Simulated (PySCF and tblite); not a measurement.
The numbers below are computed, except where a source is named.
4 constitutional isomers of C₇H₁₀:

| isomer | SMILES |
| --- | --- |
| A | [CH:1]1=[CH:2][C@H:3]2[CH2:4][C@@H:5]([CH2:6]1)[CH2:7]2 |
| B | [CH:1]1=[CH:2][C@@H:3]2[CH2:4][C@@H:5]2[CH2:6][CH2:7]1 |
| C | [CH:1]1=[CH:2][CH2:3][C@@H:4]2[CH2:5][C@@H:6]2[CH2:7]1 |
| D | [CH:1]1=[CH:2][C@@H:3]2[CH2:4][CH2:5][C@H:6]1[CH2:7]2 |

Protocol: conformer search, at most 6 conformers an isomer, GFN2-xTB geometries, energies PBE0/pcSseg-1 (IEF-PCM, chloroform) (D3(BJ) added where defined), weights at 298.15 K with GFN2-xTB thermal terms. Programs: PySCF with density fitting and tblite.

(1) Rank the isomers by free energy at 298.15 K.

## Answers

(1) 
```
isomer  ΔG (kcal/mol)  ΔE, lowest conformer  conformers  largest weight %  rms dipole (D)
     D            0.0                   0.0           1               100            0.43
     C            4.4                   6.2           1               100            0.41
     B            4.5                   5.9           2                98            0.57
     A            9.5                  10.0           1               100            0.42
```

ΔG is for one enantiomer.

Run time: the calculation behind this (17 atoms in its input) took 4.4 min on one thread of Arm Neoverse N1, with a peak memory of 1.1 GiB. The host was shared, so the time is rough.
